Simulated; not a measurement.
Species: Rn IV. Configuration: [Hg] 6p3.

Calculated with a radial shooting solver on a logarithmic mesh with Libxc functionals: Dirac Kohn-Sham, PBE, spin-unpolarised, spherical densities, point nucleus; open shells fill j = l - 1/2 first.

Energy parts (hartree):
total: -23619.2182
kinetic: 28039.7983
electron-nucleus: -60136.3667
Hartree: 8900.7859
exchange-correlation: -423.4357

Orbitals (lengths in bohr, moments of r in powers of bohr; <r^-3> diverges for s and p1/2):
orbital  occ.  eigenvalue (hartree)  <r^-3>      <r^2>  small-component weight
1s1/2       2             -3619.308       -  0.0003148                1.09e-01
2s1/2       2             -659.3123       -   0.004692                2.54e-02
2p1/2       2             -634.2058       -   0.003277                2.55e-02
2p3/2       4             -533.0812   27700   0.004452                2.21e-02
3s1/2       2             -162.5129       -    0.03036                8.62e-03
3p1/2       2             -151.1646       -    0.02747                8.56e-03
3p3/2       4             -128.2913    6674    0.03371                7.57e-03
3d3/2       4             -109.9481    1178    0.02553                7.46e-03
3d5/2       6             -105.1618   940.5    0.02721                7.20e-03
4s1/2       2             -39.59364       -     0.1435                3.03e-03
4p1/2       2             -34.59861       -     0.1446                2.93e-03
4p3/2       4             -28.84914    1689     0.1742                2.55e-03
4d3/2       4             -20.78914   274.6     0.1776                2.34e-03
4d5/2       6             -19.71848   213.8     0.1875                2.25e-03
4f5/2       6              -9.19862   49.66     0.1937                1.90e-03
4f7/2       8              -8.93984   46.84     0.1991                1.86e-03
5s1/2       2              -8.50014       -     0.6622                8.84e-04
5p1/2       2              -6.69234       -     0.7400                7.94e-04
5p3/2       4              -5.48969   350.1     0.9004                6.70e-04
5d3/2       4              -2.90150   42.87      1.265                4.85e-04
5d5/2       6              -2.73777   32.78      1.347                4.58e-04
6s1/2       2              -1.84601       -      3.541                1.88e-04
6p1/2       2              -1.38201       -      4.564                1.45e-04
6p3/2       1              -1.20645   50.75      5.579                1.20e-04

The highest occupied level is 6p3/2 at -32.829 eV. Summed over all electrons, <r^2> = 47.75 bohr^2, which gives a Langevin (diamagnetic) susceptibility term of -37.8 x 10^-6 cm^3/mol. The density falls to 0.001 e/bohr^3 at r = 3.73 bohr. For comparison, the ionisation energy in NIST's Atomic Spectra Database is 37 eV (theoretical). In exact Kohn-Sham theory the highest level is minus the ionisation energy, but local and semilocal functionals leave it too shallow, through self-interaction and a potential that decays too fast; potentials with the right tail come closer.

Beside tabulated values, note that spin-unpolarised runs miss the spin-polarisation part of the exchange energy of open shells.

Cost: the run behind this took 0.26 s (wall time) on one thread (processor not recorded).
